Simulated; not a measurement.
The numbers below are computed, except where a source is named.
Exchange energies: the exact (Fock) value of the Kohn-Sham orbitals and density-functional approximations, in hartree. Species: Ca [Ar] 4s2; Rh38+ [He] 2s2 2p3. Level of theory: non-relativistic Kohn-Sham, LDA (Slater exchange, Perdew-Wang correlation), spin-polarised, spherical densities, point nucleus (a radial shooting solver on a logarithmic mesh with Libxc functionals). Every spin shell is full or empty, so the densities are truly spherical. Functionals are evaluated on that one density, not self-consistently.

| functional | Ca | Rh38+ |
|---|---|---|
| exact | -35.1351 | -55.4139 |
| LDA | -32.559 | -50.144 |
| B88 | -35.149 | -55.246 |
| PBEsol | -33.999 | -53.073 |
| revPBE | -35.090 | -55.242 |
| RPBE | -35.135 | -55.338 |
| PW91 | -35.123 | -55.068 |
| PW86 | -35.300 | -55.460 |
| SOGGA | -33.989 | -53.024 |
| G96 | -35.186 | -55.362 |
| EV93 | -35.451 | -56.420 |
| TASK | -34.055 | -54.014 |

Time and hardware: of two timed runs behind this, the shorter needed 0.08 s of wall time and the longer 0.13 s, on one thread (processor not recorded).
